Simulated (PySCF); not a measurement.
PySCF job for CHCl2, SMILES Cl[CH]Cl (connectivity only; charge and spin as stated), charge +1, multiplicity 1, HF/def2-TZVPD. The structure is a stationary point at B3LYP-D3(BJ)/def2-TZVP. The multiplicity is an assumed one; other spin states were not compared. The isomer is the one that the SMILES or the coordinates give; other isomers of the formula were not compared.

```python
import numpy as np
from pyscf import gto, scf, dft, lo
from pyscf.data import radii
from pyscf.prop.polarizability import rks as pol

mol = gto.M(
    atom='''
    Cl   -0.00000000   -1.43627541    0.15673997
    C     0.00000000    0.00000000   -0.60568723
    Cl   -0.00000000    1.43627541    0.15673997
    H    -0.00000001    0.00000000   -1.69503561
    ''',
    basis='def2-TZVPD',
    charge=1,
    spin=0,
    symmetry=True,
    max_memory=1600,
    verbose=4,
)
mf = scf.RHF(mol).density_fit(auxbasis='def2-universal-jkfit')
mf.conv_tol = 1e-10
mf.max_cycle = 100
mf.kernel()
mf.analyze()

# [left out here: the lines that compute and print the populations, bond orders and multipoles]
```

Output:

```
[...]
MO #19 (B2 #7), energy= -0.727402378334798 occ= 2
MO #20 (A2 #2), energy= -0.723641938086409 occ= 2
MO #21 (B1 #3), energy= -0.236148356066005 occ= 0
MO #22 (A1 #10), energy= -0.0987301949858522 occ= 0
MO #23 (A1 #11), energy= -0.0826496225530179 occ= 0
MO #24 (B2 #8), energy= -0.0674623265189922 occ= 0
MO #25 (A1 #12), energy= -0.0610882721748368 occ= 0
MO #26 (B1 #4), energy= -0.0601836522151782 occ= 0
MO #27 (B2 #9), energy= -0.034436098619075 occ= 0
MO #28 (A2 #3), energy= -0.0224254658447958 occ= 0
MO #29 (A1 #13), energy= -0.0181804350327468 occ= 0
MO #30 (A1 #14), energy= 0.0104396419094073 occ= 0
MO #31 (B2 #10), energy= 0.0142468671413809 occ= 0
MO #32 (B1 #5), energy= 0.0262832046066848 occ= 0
MO #33 (B2 #11), energy= 0.0427683106730754 occ= 0
MO #34 (A1 #15), energy= 0.0585446241622023 occ= 0
MO #35 (A1 #16), energy= 0.0973236329636755 occ= 0
MO #36 (A2 #4), energy= 0.101434716012301 occ= 0
MO #37 (B2 #12), energy= 0.102107018798947 occ= 0
MO #38 (B1 #6), energy= 0.124822985919058 occ= 0
MO #39 (A1 #17), energy= 0.133046952636807 occ= 0
MO #40 (B2 #13), energy= 0.158278751454926 occ= 0
MO #41 (A1 #18), energy= 0.174597935375089 occ= 0
MO #42 (B1 #7), energy= 0.179441842673954 occ= 0
MO #43 (A2 #5), energy= 0.180870150547339 occ= 0
MO #44 (A1 #19), energy= 0.188723899530782 occ= 0
MO #45 (B2 #14), energy= 0.203490693094515 occ= 0
MO #46 (A1 #20), energy= 0.224373072617649 occ= 0
MO #47 (B2 #15), energy= 0.226038371575707 occ= 0
MO #48 (B1 #8), energy= 0.233765638974685 occ= 0
MO #49 (A2 #6), energy= 0.23479204405562 occ= 0
MO #50 (A1 #21), energy= 0.262143388688493 occ= 0
MO #51 (B1 #9), energy= 0.302721963869384 occ= 0
MO #52 (B2 #16), energy= 0.333931748296763 occ= 0
MO #53 (A1 #22), energy= 0.357510808878288 occ= 0
MO #54 (B2 #17), energy= 0.374887975597787 occ= 0
MO #55 (A1 #23), energy= 0.432585919035589 occ= 0
MO #56 (A2 #7), energy= 0.481318082998877 occ= 0
MO #57 (B1 #10), energy= 0.509746980548076 occ= 0
MO #58 (A1 #24), energy= 0.51049029632604 occ= 0
MO #59 (B2 #18), energy= 0.544016292331118 occ= 0
MO #60 (A1 #25), energy= 0.558355118033194 occ= 0
MO #61 (A2 #8), energy= 0.561152346588869 occ= 0
MO #62 (B2 #19), energy= 0.56483925388721 occ= 0
MO #63 (B1 #11), energy= 0.574951271828844 occ= 0
MO #64 (A1 #26), energy= 0.593944279172746 occ= 0
MO #65 (A2 #9), energy= 0.616808245830093 occ= 0
MO #66 (B1 #12), energy= 0.628259625185001 occ= 0
MO #67 (A1 #27), energy= 0.661303155590879 occ= 0
MO #68 (B2 #20), energy= 0.67277064991843 occ= 0
MO #69 (B2 #21), energy= 0.710842334469994 occ= 0
MO #70 (A1 #28), energy= 0.735757104165334 occ= 0
MO #71 (A1 #29), energy= 0.78934654469872 occ= 0
MO #72 (B2 #22), energy= 0.83904023550939 occ= 0
MO #73 (B1 #13), energy= 0.84422196106771 occ= 0
MO #74 (A1 #30), energy= 0.964651811903941 occ= 0
MO #75 (A2 #10), energy= 1.03072913860857 occ= 0
MO #76 (B2 #23), energy= 1.08968223902282 occ= 0
MO #77 (A1 #31), energy= 1.25559562464148 occ= 0
MO #78 (B2 #24), energy= 1.32382703342491 occ= 0
MO #79 (A1 #32), energy= 1.33867836176639 occ= 0
MO #80 (B1 #14), energy= 1.50968821473306 occ= 0
MO #81 (A1 #33), energy= 1.64363857767441 occ= 0
MO #82 (B1 #15), energy= 1.77189874758962 occ= 0
MO #83 (A1 #34), energy= 1.85654600772241 occ= 0
MO #84 (B2 #25), energy= 1.8812344776554 occ= 0
MO #85 (B2 #26), energy= 1.93573636042822 occ= 0
MO #86 (B1 #16), energy= 1.95080230239711 occ= 0
MO #87 (A1 #35), energy= 1.95467306417559 occ= 0
MO #88 (A2 #11), energy= 1.95805588944476 occ= 0
MO #89 (B2 #27), energy= 1.98547343835589 occ= 0
MO #90 (B1 #17), energy= 1.99135712634748 occ= 0
MO #91 (A1 #36), energy= 1.99380105903812 occ= 0
MO #92 (A1 #37), energy= 2.00691983745325 occ= 0
MO #93 (A2 #12), energy= 2.01042444335993 occ= 0
MO #94 (B2 #28), energy= 2.01209641488156 occ= 0
MO #95 (B2 #29), energy= 2.03621574181503 occ= 0
MO #96 (A2 #13), energy= 2.06688844405697 occ= 0
MO #97 (A1 #38), energy= 2.11657104540785 occ= 0
MO #98 (B1 #18), energy= 2.11778193768319 occ= 0
MO #99 (A2 #14), energy= 2.13352697203736 occ= 0
MO #100 (B2 #30), energy= 2.14419861857441 occ= 0
MO #101 (A1 #39), energy= 2.18816867643739 occ= 0
MO #102 (B1 #19), energy= 2.21026938548196 occ= 0
MO #103 (B2 #31), energy= 2.31914540156028 occ= 0
MO #104 (A2 #15), energy= 2.39088095382611 occ= 0
MO #105 (B1 #20), energy= 2.4270439796904 occ= 0
MO #106 (A1 #40), energy= 2.42844241722964 occ= 0
MO #107 (B2 #32), energy= 2.47408583225179 occ= 0
MO #108 (A1 #41), energy= 2.49200949785395 occ= 0
MO #109 (A2 #16), energy= 2.56043874074829 occ= 0
MO #110 (B1 #21), energy= 2.57006570977991 occ= 0
MO #111 (B2 #33), energy= 2.59457067756827 occ= 0
MO #112 (A1 #42), energy= 2.61848471169352 occ= 0
MO #113 (A1 #43), energy= 2.74194545652097 occ= 0
MO #114 (B2 #34), energy= 2.85769188396173 occ= 0
MO #115 (A1 #44), energy= 2.93651671238922 occ= 0
MO #116 (B2 #35), energy= 2.98201057282358 occ= 0
MO #117 (B1 #22), energy= 3.09546520554543 occ= 0
MO #118 (A2 #17), energy= 3.18271080843844 occ= 0
MO #119 (B1 #23), energy= 3.21533627860176 occ= 0
MO #120 (A1 #45), energy= 3.23198134511735 occ= 0
MO #121 (A1 #46), energy= 3.45756237868461 occ= 0
MO #122 (B2 #36), energy= 3.52304614181388 occ= 0
MO #123 (A2 #18), energy= 3.58400283742463 occ= 0
MO #124 (B1 #24), energy= 3.64749901008724 occ= 0
MO #125 (A1 #47), energy= 3.75283967993204 occ= 0
MO #126 (B2 #37), energy= 3.92486180944926 occ= 0
MO #127 (B2 #38), energy= 4.18770931347316 occ= 0
MO #128 (A1 #48), energy= 4.22074223198402 occ= 0
MO #129 (A1 #49), energy= 4.42118347598902 occ= 0
MO #130 (B1 #25), energy= 11.3740908568198 occ= 0
MO #131 (A2 #19), energy= 11.3972001806024 occ= 0
MO #132 (B2 #39), energy= 11.4171050257842 occ= 0
MO #133 (A1 #50), energy= 11.5432073600458 occ= 0
MO #134 (B2 #40), energy= 11.7859846469939 occ= 0
MO #135 (A1 #51), energy= 11.8850097557992 occ= 0
MO #136 (A1 #52), energy= 22.7526590255936 occ= 0
MO #137 (A1 #53), energy= 26.7127584731531 occ= 0
MO #138 (B2 #41), energy= 26.93069097977 occ= 0
 ** Mulliken pop on meta-lowdin orthogonal AOs  **
 ** Mulliken pop  **
pop of  0 Cl 1s           2.00000
pop of  0 Cl 2s           1.99994
pop of  0 Cl 3s           1.82800
pop of  0 Cl 4s           0.00374
pop of  0 Cl 5s           0.00090
pop of  0 Cl 6s           0.00062
pop of  0 Cl 2px          1.99999
pop of  0 Cl 2py          1.99998
pop of  0 Cl 2pz          1.99999
pop of  0 Cl 3px          1.70880
pop of  0 Cl 3py          1.30833
pop of  0 Cl 3pz          1.78134
pop of  0 Cl 4px          0.00379
pop of  0 Cl 4py          0.00964
pop of  0 Cl 4pz          0.00717
pop of  0 Cl 5px          0.00053
pop of  0 Cl 5py          0.00066
pop of  0 Cl 5pz          0.00065
pop of  0 Cl 6px          0.00003
pop of  0 Cl 6py          0.00027
pop of  0 Cl 6pz          0.00023
pop of  0 Cl 7px          0.00005
pop of  0 Cl 7py          0.00007
pop of  0 Cl 7pz          0.00011
pop of  0 Cl 3dxy         0.00699
pop of  0 Cl 3dyz         0.01045
pop of  0 Cl 3dz^2        0.00220
pop of  0 Cl 3dxz         0.00210
pop of  0 Cl 3dx2-y2      0.00884
pop of  0 Cl 4dxy         0.00021
pop of  0 Cl 4dyz         0.00068
pop of  0 Cl 4dz^2        0.00093
pop of  0 Cl 4dxz         0.00014
pop of  0 Cl 4dx2-y2      0.00032
pop of  0 Cl 5dxy         0.00000
pop of  0 Cl 5dyz         0.00045
pop of  0 Cl 5dz^2        0.00016
pop of  0 Cl 5dxz         0.00001
pop of  0 Cl 5dx2-y2      0.00042
pop of  0 Cl 4f-3         0.00031
pop of  0 Cl 4f-2         0.00025
pop of  0 Cl 4f-1         0.00029
pop of  0 Cl 4f+0         0.00031
pop of  0 Cl 4f+1         0.00000
pop of  0 Cl 4f+2         0.00057
pop of  0 Cl 4f+3         0.00024
pop of  1 C 1s            1.99999
pop of  1 C 2s            1.10155
pop of  1 C 3s            0.00749
pop of  1 C 4s            0.00123
pop of  1 C 5s            0.00034
pop of  1 C 6s            0.00083
pop of  1 C 2px           0.53745
pop of  1 C 2py           0.96598
pop of  1 C 2pz           1.15910
pop of  1 C 3px           0.00047
pop of  1 C 3py           0.00630
pop of  1 C 3pz           0.00615
pop of  1 C 4px           0.00216
pop of  1 C 4py           0.00170
pop of  1 C 4pz           0.00298
pop of  1 C 3dxy          0.00668
pop of  1 C 3dyz          0.00916
pop of  1 C 3dz^2         0.00413
pop of  1 C 3dxz          0.00222
pop of  1 C 3dx2-y2       0.00671
pop of  1 C 4dxy          0.00004
pop of  1 C 4dyz          0.00027
pop of  1 C 4dz^2         0.00101
pop of  1 C 4dxz          0.00001
pop of  1 C 4dx2-y2       0.00028
pop of  1 C 5dxy          0.00177
pop of  1 C 5dyz          0.00059
pop of  1 C 5dz^2         0.00119
pop of  1 C 5dxz          0.00089
pop of  1 C 5dx2-y2       0.00043
pop of  1 C 4f-3          0.00130
pop of  1 C 4f-2          0.00021
pop of  1 C 4f-1          0.00029
pop of  1 C 4f+0          0.00193
pop of  1 C 4f+1          0.00002
pop of  1 C 4f+2          0.00219
pop of  1 C 4f+3          0.00105
pop of  2 Cl 1s           2.00000
pop of  2 Cl 2s           1.99994
pop of  2 Cl 3s           1.82800
pop of  2 Cl 4s           0.00374
pop of  2 Cl 5s           0.00090
pop of  2 Cl 6s           0.00062
pop of  2 Cl 2px          1.99999
pop of  2 Cl 2py          1.99998
pop of  2 Cl 2pz          1.99999
pop of  2 Cl 3px          1.70880
pop of  2 Cl 3py          1.30833
pop of  2 Cl 3pz          1.78134
pop of  2 Cl 4px          0.00379
pop of  2 Cl 4py          0.00964
pop of  2 Cl 4pz          0.00717
pop of  2 Cl 5px          0.00053
pop of  2 Cl 5py          0.00066
pop of  2 Cl 5pz          0.00065
pop of  2 Cl 6px          0.00003
pop of  2 Cl 6py          0.00027
pop of  2 Cl 6pz          0.00023
pop of  2 Cl 7px          0.00005
pop of  2 Cl 7py          0.00007
pop of  2 Cl 7pz          0.00011
pop of  2 Cl 3dxy         0.00699
pop of  2 Cl 3dyz         0.01045
pop of  2 Cl 3dz^2        0.00220
pop of  2 Cl 3dxz         0.00210
pop of  2 Cl 3dx2-y2      0.00884
pop of  2 Cl 4dxy         0.00021
pop of  2 Cl 4dyz         0.00068
pop of  2 Cl 4dz^2        0.00093
pop of  2 Cl 4dxz         0.00014
pop of  2 Cl 4dx2-y2      0.00032
pop of  2 Cl 5dxy         0.00000
pop of  2 Cl 5dyz         0.00045
pop of  2 Cl 5dz^2        0.00016
pop of  2 Cl 5dxz         0.00001
pop of  2 Cl 5dx2-y2      0.00042
pop of  2 Cl 4f-3         0.00031
pop of  2 Cl 4f-2         0.00025
pop of  2 Cl 4f-1         0.00029
pop of  2 Cl 4f+0         0.00031
pop of  2 Cl 4f+1         0.00000
pop of  2 Cl 4f+2         0.00057
pop of  2 Cl 4f+3         0.00024
pop of  3 H 1s            0.75936
pop of  3 H 2s            0.01028
pop of  3 H 3s            0.00460
pop of  3 H 2px           0.00027
pop of  3 H 2py           0.00210
pop of  3 H 2pz           0.00284
pop of  3 H 3px           0.00045
pop of  3 H 3py           0.00180
pop of  3 H 3pz           0.00077
 [note: PySCF takes these on meta-Lowdin orbitals]
 ** Mulliken atomic charges  **
charge of    0Cl =      0.30928
charge of    1C =      0.16389
charge of    2Cl =      0.30928
charge of    3H =      0.21755

WARN: System has nonzero charge 1; the dipole moment is origin-dependent.
Location of origin: [0. 0. 0.]

Dipole moment(X, Y, Z, Debye): -0.00000, -0.00000, -1.78051
Mulliken charges [0.0656 0.5525 0.0656 0.3163] spin [0. 0. 0. 0.]
lowdin charges [ 0.8953 -0.8657  0.8953  0.0751] spin [0. 0. 0. 0.]
meta_lowdin charges [0.3093 0.1639 0.3093 0.2176] spin [0. 0. 0. 0.]
IAO charges [0.3255 0.0892 0.3255 0.2598] spin [0. 0. 0. 0.]
bond order Cl1-C2: Mayer 1.166, Wiberg (Lowdin) 2.573
bond order Cl1-Cl3: Mayer 0.063, Wiberg (Lowdin) 0.447
bond order C2-Cl3: Mayer 1.166, Wiberg (Lowdin) 2.573
bond order Cl1-H4: Mayer -0.032, Wiberg (Lowdin) 0.194
bond order C2-H4: Mayer 0.855, Wiberg (Lowdin) 0.913
bond order Cl3-H4: Mayer -0.032, Wiberg (Lowdin) 0.194
dipole / D [-0.      0.     -1.7805] traceless quadrupole (Buckingham) / D A [[-6.0197  0.      0.    ]
 [ 0.      6.83    0.    ]
 [ 0.      0.     -0.8103]]
ESP charges [ 0.3866 -0.1112  0.3866  0.338 ]
Isotropic polarizability 34.2980297892
Polarizability anisotropy 23.5804638077
```

The calculation finished and met its thresholds.

Cost: roughly 5 core-seconds.
